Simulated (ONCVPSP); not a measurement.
## PBE ONCV dataset for Ti (Z = 22), fully relativistic all-electron reference.

titanium, optimised norm-conserving Vanderbilt (ONCV), made with ONCVPSP 4.0.1 (PBE, fully relativistic). Core [Ar], reference 3d3 4s1. Waves: 4s: rc 3.25 bohr, ncon 4, nbas 9, qcut 2.4 1/bohr, 3 projectors, debl 1.4 Ha; p scattering state at 0.25 Ha: rc 2.95 bohr, ncon 5, nbas 8, qcut 2.8 1/bohr, 2 projectors, debl 2.8 Ha; 3d: rc 2.25 bohr, ncon 3, nbas 8, qcut 6.7 1/bohr, 3 projectors, debl 2.1 Ha. Local part: polynomial inside 1.40 bohr (lpopt 5, dvloc0 1 Ha). Core correction: Teter function, fcfact 6, rcfact 1.

Open shells are filled in proportion to 2j + 1.

In the p channel the program set the typed energies aside and used 0.050, 2.850 Ha (j = l + 1/2; the other j can differ).

All-electron outer shells of the reference configuration (PBE, scalar-relativistic, ld1.x):

```
shell  level (eV)  outermost node (bohr)  outermost maximum (bohr)
   3p      -35.70                   0.37                      0.90
   4s       -3.73                   1.26                      3.07
   3d       -1.92                      –                      1.02
```

(1) Estimate the cutoffs (Ha) at which the residual kinetic energy of the hardest occupied pseudo-wave falls to 1 and 0.1 mHa per electron.

(2) Does the potential have ghost states?

(3) Which valence shell sets the plane-wave cutoff?

## Answers

(1) 17 Ha and 19 Ha.

(2) No bound ghost flagged; GHOST(+) flagged for s at 53.9 eV, p3/2 at 85.9 eV, p1/2 at 86.6 eV.

(3) 3d: 17 Ha for 1 mHa per electron, against 2 Ha for 4s.

Its largest configuration-test error is +192 meV (3d1 4s2). 1 of 4 tests not solved or not reliable.

Timing: the ONCVPSP run behind this took 7.2 s (wall time) on one thread (processor not recorded).
